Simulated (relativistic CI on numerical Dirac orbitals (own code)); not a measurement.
## Line list: Forbidden lines, Cn LXXIV

Computed by Dirac-Coulomb-Breit CI, KLI orbitals optimised for each configuration, model QED (radiative potential, 1s self-energy scaled to tabulated hydrogen-like ionisation energies up to Z = 110 and extrapolated), unscaled Slater integrals (own radial code, finite nucleus).

Configuration list (outside the closed core [Ar] 3d10): 4s2.4p6.4d3, 4s2.4p6.4d2.4f, 4s2.4p5.4d4, 4s2.4p5.4d3.4f, 4s.4p6.4d4, 4s.4p6.4d3.4f, 4s2.4p6.4d.4f.5s, 4s2.4p6.4d2.5s, 4s2.4p6.4d2.5p, 4s2.4p5.4d3.5s, 4s2.4p6.4d2.5f, 4s2.4p6.4d.5s.5p, 4s.4p6.4d2.4f.5s, 4p6.4d4.4f, 4s2.4p6.4d2.6s, 4s2.4p6.4d2.6p, 4s2.4p6.4d2.6f, 4s2.4p6.4d2.7p, 4s2.4p6.4d.4f2, 4s2.4p6.4f3, 4s2.4p5.4d.4f3, 4s.4p6.4d.4f3, 4s2.4p6.4f2.5s, 4p6.4d5, 4p5.4d6, 4p5.4d5.4f, 4s2.4p6.4d.5s2, 4s2.4p6.4f.5s2, 4s2.4p5.4d.4f.5s2, 4s.4p6.4d.4f.5s2. Double excitations out of closed p, d and f shells are left out; levels of such configurations are missing from the list, as are those of other unlisted configurations, and high levels can miss mixing partners. These lack a partner that the ground configuration has and come out too high: 4s2.4p6.4d2.5p, 4s2.4p5.4d3.5s, 4s2.4p6.4d2.5f, 4s2.4p6.4d2.6s, 4s2.4p6.4d2.6p.

| λ vac (nm) | Lower | Upper | Type | A (s⁻¹) | gf | Branching (%) |
| --- | --- | --- | --- | --- | --- | --- |
| 7.1500 | 4s2.4p6.4d3 4P_3/2 [11] | 4s2.4p6.4d3 2D_5/2 [31] | M1 | 2.16e+07 | 9.95e-05 | 28.4 |
| 7.2355 | 4s2.4p6.4d3 4P_5/2 [12] | 4s2.4p6.4d3 2D_5/2 [31] | M1 | 1.87e+07 | 8.80e-05 | 24.5 |
| 7.3630 | 4s2.4p6.4d3 2G_7/2 [5] | 4s2.4p6.4d3 2F_7/2 [15] | M1 | 7.57e+06 | 4.92e-05 | 42.7 |
| 7.4337 | 4s2.4p6.4d3 4F_5/2 [2] | 4s2.4p6.4d3 4P_3/2 [11] | M1 | 1.67e+07 | 5.55e-05 | 25.0 |
| 7.4585 | 4s2.4p6.4d3 2D_5/2 [7] | 4s2.4p6.4d3 2D_3/2 [17] | M1 | 2.08e+07 | 6.95e-05 | 74.2 |
| 7.4607 | 4s2.4p6.4d3 4P_3/2 [11] | 4s2.4p6.4d3 2P_3/2 [27] | M1 | 2.58e+07 | 8.61e-05 | 36.0 |
| 7.5133 | 4s2.4p6.4d3 4P_3/2 [3] | 4s2.4p6.4d3 4P_5/2 [12] | M1 | 2.41e+07 | 1.22e-04 | 59.3 |
| 7.5684 | 4s2.4p6.4d3 4F_7/2 [8] | 4s2.4p6.4d3 2G_9/2 [23] | M1 | 3.84e+07 | 3.30e-04 | 55.0 |
| 7.6077 | 4s2.4p6.4d3 4P_3/2 [3] | 4s2.4p6.4d3 4P_3/2 [11] | M1 | 4.05e+07 | 1.40e-04 | 60.5 |
| 7.6111 | 4s2.4p6.4d3 2H_9/2 [4] | 4s2.4p6.4d3 2H_11/2 [14] | M1 | 1.39e+07 | 1.44e-04 | 99.4 |
| 7.6955 | 4s2.4p6.4d3 4P_1/2 [6] | 4s2.4p6.4d3 2P_1/2 [13] | M1 | 4.30e+07 | 7.64e-05 | 93.0 |
| 7.7569 | 4s2.4p6.4d3 4F_9/2 [9] | 4s2.4p6.4d3 2G_9/2 [23] | M1 | 2.78e+07 | 2.51e-04 | 39.8 |
| 7.7736 | 4s2.4p6.4d3 4F_5/2 [2] | 4s2.4p6.4d3 4F_7/2 [8] | M1 | 5.09e+07 | 3.69e-04 | 80.1 |
| 7.8942 | 4s2.4p6.4d3 2D_3/2 [1] | 4s2.4p6.4d3 4P_3/2 [3] | M1 | 2.99e+07 | 1.12e-04 | 99.8 |
| 7.9332 | 4s2.4p6.4d3 2H_9/2 [4] | 4s2.4p6.4d3 4F_9/2 [9] | M1 | 2.41e+07 | 2.28e-04 | 63.8 |
| 7.9696 | 4s2.4p6.4d3 2G_7/2 [5] | 4s2.4p6.4d3 4F_9/2 [9] | M1 | 1.36e+07 | 1.29e-04 | 35.9 |
| 8.0908 | 4s2.4p6.4d3 2D_3/2 [1] | 4s2.4p6.4d3 4F_5/2 [2] | M1 | 3.87e+07 | 2.28e-04 | 100.0 |
| 8.1789 | 4s2.4p6.4d3 2G_7/2 [5] | 4s2.4p6.4d3 4F_7/2 [8] | M1 | 1.23e+07 | 9.89e-05 | 19.4 |
| 8.2085 | 4s2.4p6.4d3 2D_5/2 [7] | 4s2.4p6.4d3 2F_5/2 [16] | M1 | 1.28e+07 | 7.74e-05 | 54.3 |
| 8.5118 | 4s2.4p6.4d2.4f 4I°_11/2 [43] | 4s2.4p6.4d2.4f 4I°_13/2 [109] | M1 | 2.79e+07 | 4.25e-04 | 4.3 |

Terms are leading LS components. Brackets give the number of a level in order of energy, since labels repeat. The list gives strong lines, with weight on those to low levels, among the lowest 400 of 9109 levels, so that lines to higher ones, which can be the strongest, are missing. Levels whose partners in the same complex of configurations lie outside the list can be far off, and so can their lines. Rates are taken at the computed energies, electric ones in the length gauge.

At this charge energies of transitions that change n are usually good to better than 1 %, and those within a shell (Δn = 0) to a few per cent.

LS names give the leading component of a level, which can be under half, so a name can repeat, a term be missing and a line seem to break the LS rules.

The run behind this took 9 s on one thread of Intel Xeon 6975P-C (Granite Rapids). The host was shared, so the time is rough.
